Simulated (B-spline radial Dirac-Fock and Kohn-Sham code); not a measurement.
M3 edges in EELS at 200 kV and 20 mrad, Ho to Og

The computed values come from a radial B-spline solver: the first Born approximation with generalised oscillator strengths from a Dirac-Hartree-Slater potential (longitudinal and transverse terms; continuum final states only, so no white lines or fine structure). Partial cross sections in barn for windows above the edge. Edges are tabulated values, any marked * orbital energies of the model.

```
  Z  element  edge (eV)  Δ = 50 eV  Δ = 100 eV  Δ = 200 eV
 67       Ho     1741.0       71.4         137         252
 69       Tm     1885.0       59.6         114         210
 70       Yb     1950.0       54.7         104         193
 72       Hf     2107.0       42.3        82.6         155
 73       Ta     2194.0       37.6        73.9         139
 76       Os     2457.0       26.7        53.5         102
 77       Ir     2551.0       23.8        48.1        92.4
 79       Au     2743.0       19.2        39.2        75.8
 80       Hg     2847.0       17.0        35.0        68.1
 86       Rn     3538.0       10.2        19.9        37.8
 89       Ac     3909.0       7.37        14.4        27.6
 92        U     4303.0       5.48        10.8        20.7
 94       Pu     4563.0       4.64        9.03        17.3
 95       Am     4698.0       4.24        8.24        15.8
 97       Bk     4976.0       3.55        6.88        13.2
 98       Cf     5116.0       3.25        6.29        12.1
 99       Es    5246.7*       3.00        5.78        11.1
100       Fm    5392.1*       2.75        5.30        10.1
102       No    5689.0*       2.33        4.46        8.51
104       Rf    6009.1*       1.84        3.61        6.98
105       Db    6172.8*       1.65        3.27        6.35
106       Sg    6339.1*       1.49        2.97        5.78
108       Hs    6679.2*       1.22        2.45        4.80
109       Mt    6853.1*       1.10        2.23        4.38
111       Rg    7206.5*      0.908        1.85        3.65
115       Mc    7965.3*      0.635        1.29        2.54
116       Lv    8162.5*      0.588        1.19        2.33
118       Og    8565.1*      0.507        1.00        1.96
```
